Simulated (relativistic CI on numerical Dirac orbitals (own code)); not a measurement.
**One change at a time: Ds CIII**

Base calculation: Dirac-Coulomb-Breit CI, orbitals from a KLI potential per configuration, a model potential for QED, unscaled Slater integrals.

Configurations in the expansion (outside the closed core 1s2): 2s2 2p4, 2s 2p5, 2p6, 2s2 2p3 3s, 2s2 2p3 3p, 2s2 2p3 3d, 2p5 3s, 2p5 3p, 2s 2p4 3s, 2p5 3d, 2s2 2p3 4s, 2s 2p4 3p, 2s2 2p3 4p, 2s2 2p2 3s2, 2s2 2p3 4d, 2s 2p4 3d. Levels of other configurations are missing.

Variants: (1) P86 correlation estimate; (2) QED terms removed; (3) one mean potential for all configurations. Shifts of the energy above 2s2 2p4 3P_2, in eV, for the lowest level and the first level of each name with at least 55 % of one term (blank where a level changes its place among those of its configuration and J or its character, or is not in the variant):

```
           Level     Base  Δ(1)    Δ(2)  Δ(3)
    2s2 2p4 3P_2      0.0   0.0     0.0   0.0
    2s2 2p4 1S_0    115.3   0.0    +0.1   0.0
    2s2 2p4 3P_1  10038.1   0.0    +8.9  +0.2
    2s2 2p4 1D_2  10048.5   0.0    +8.9  +0.2
    2s 2p5 3P°_2  10783.0  -0.1   +74.2  +0.4
    2s 2p5 1P°_1  10942.8  -0.1   +74.4  +0.4
    2s2 2p4 3P_0  20209.7   0.0   +18.5  +0.4
    2s 2p5 3P°_0  20875.2  -0.1   +83.3  +0.4
    2s 2p5 3P°_1  20916.7  -0.1   +83.3  +0.4
 2s2 2p3 3p 3P_0  21460.3  +1.2   +14.0  -6.5
2s2 2p3 3d 3P°_0  21585.0  +1.1   +20.3  -8.6
        2p6 1S_0  21802.3  -0.2  +148.4  +1.0
2s2 2p3 3s 3D°_3  28269.5  +1.2    +3.5  -3.4
2s2 2p3 3s 3S°_1  28278.0  +1.2    +3.5  -3.5
2s2 2p3 3s 1D°_2  28289.6  +1.2    +3.5  -3.3
2s2 2p3 3s 3P°_0  28387.9  +1.2    +3.6  -4.2
2s2 2p3 3s 3P°_1  28389.2  +1.2    +3.5  -4.1
 2s2 2p3 3p 3D_1  28590.0  +1.2   +22.7  -4.0
  2s 2p4 3s 5P_3  28896.8  +1.1   +79.2  -5.1
 2s2 2p3 4p 3P_0  28978.3  +1.5   +18.3  -8.1
2s2 2p3 4d 3P°_0  29025.0  +1.6   +20.3  -8.7
  2s 2p4 3s 3S_1  29107.5  +1.1   +68.9  -5.8
```

At this charge energies of transitions that change n are usually good to better than 1 %, and those within a shell (Δn = 0) to a few per cent.

Ionisation energy from the two ground configurations alone: base 38507.8 eV; QED terms removed 38529.5 eV. The NIST ASD value (theoretical) is 38500 eV.

LS names give the leading component of a level, which can be under half, so a name can repeat, a term be missing and a line seem to break the LS rules.

Time and hardware: 4 timed runs behind this took 0.32 to 1.4 s of wall time each, on one thread (processor not recorded).
